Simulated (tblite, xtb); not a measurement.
C3H12InN, triplet, at the geometry of the source list (GFN-xTB shapes and energies of metal compounds can be far from the true ones) (a higher spin typed on purpose: for a closed-shell molecule this is an excited state). Base run: xtb 6.7.1 with GFN1-xTB.

Input for xtb:
```
$ xtb mol.xyz --gfn 1 --uhf 2 --json

# file mol.xyz
17

In    -0.36000000     0.18810000     0.29800000
C      0.12560000     2.32290000    -0.14480000
H      0.98950000     2.39300000    -0.80540000
H      0.35610000     2.86060000     0.77390000
H     -0.71390000     2.82020000    -0.62830000
C      0.44670000    -0.74900000     2.15760000
H      0.91170000    -0.00080000     2.79870000
H      1.19310000    -1.50580000     1.91710000
H     -0.35250000    -1.22910000     2.72050000
C     -2.04650000    -0.80280000    -0.78000000
H     -2.80280000    -0.07210000    -1.06270000
H     -2.51910000    -1.55460000    -0.14920000
H     -1.69210000    -1.29230000    -1.68690000
N      1.42470000    -0.74480000    -1.19300000
H      1.55370000    -1.73630000    -1.01910000
H      2.30870000    -0.27480000    -1.02700000
H      1.17710000    -0.62230000    -2.16950000
```

Programs used: tblite, xtb; a row that names a program was run with it.

The base run was repeated with changes; each row names its change, and settings that it needs were set with it.

| change | ΔE vs base (kJ/mol) | dipole (D) | G_solv (kcal/mol) | SCF cycles |
|---|---|---|---|---|
| base | 0.00 | 2.93 | - | 15 |
| program = tblite; method = gfn1; option = --spin-polarized | -27.2 | - | - | - |
| etemp = 10000 | -251.0 | 2.77 | - | 10 |
| acc = 30 | 0.00 | 2.93 | - | 12 |
| gbsa = chcl3 | -34.5 | 3.41 | -8.49 | 14 |
| alpb = methanol | -36.9 | 3.81 | -9.54 | 15 |
| gbsa = methanol | -35.4 | 3.71 | -9.07 | 14 |
| etemp = 1000 | -8.07 | 2.93 | - | 11 |
| program = tblite; method = gfn1; option = (--efield, 0,0,0.1) | 2.84 | - | - | - |
| program = tblite; method = gfn1 | 0.00 | - | - | - |
| program = tblite; method = gfn1; option = (--alpb, water) | -16.15 | - | - | - |

ALPB and GBSA are two models with their own fitted parameters for each solvent, which aren't always the measured dielectric constant.
